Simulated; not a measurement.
All-electron atom: the rhenium ion Re2+ in [Xe] 4f14 5d5. Calculated with a radial shooting solver on a logarithmic mesh with Libxc functionals: Dirac Kohn-Sham, OLYP, spin-unpolarised, spherical densities, point nucleus; open shells fill j = l - 1/2 first.

Normalised radial functions P(r) = r R(r) (large component), r in bohr:

```
   r/bohr * 4f7/2, o 6s1/2 (the largest magnitude, 1.29, reaches the edge; | marks zero, & curves that meet)
 0.001977                             *o
 0.003119                             *o
 0.004961                             *o
 0.007891                             *o
  0.01245                             *o
   0.0198                             &
  0.03149                            o*
  0.04968                           o |*
  0.07902                            o| *
   0.1257                             |  o   *
   0.1983                             |o              *
   0.3153                         o   |                         *
   0.5015                             o                          *
   0.7913                             |      o          *
    1.258                            o|      *
    2.002                o            | *
    3.158                 o           *
    5.022                         o   *
    7.988                             &
```

4f7/2: eigenvalue -57.810 eV, 0 radial nodes, <r> = 0.583 bohr, 90 % of the charge inside 0.960 bohr. 6s1/2 (empty): eigenvalue -19.631 eV, 5 radial nodes at r = 0.0214, 0.0855, 0.221, 0.506, 1.24 bohr, <r> = 2.77 bohr, 90 % of the charge inside 4.03 bohr.

The run behind this took 0.11 s of wall time on one thread (processor not recorded).
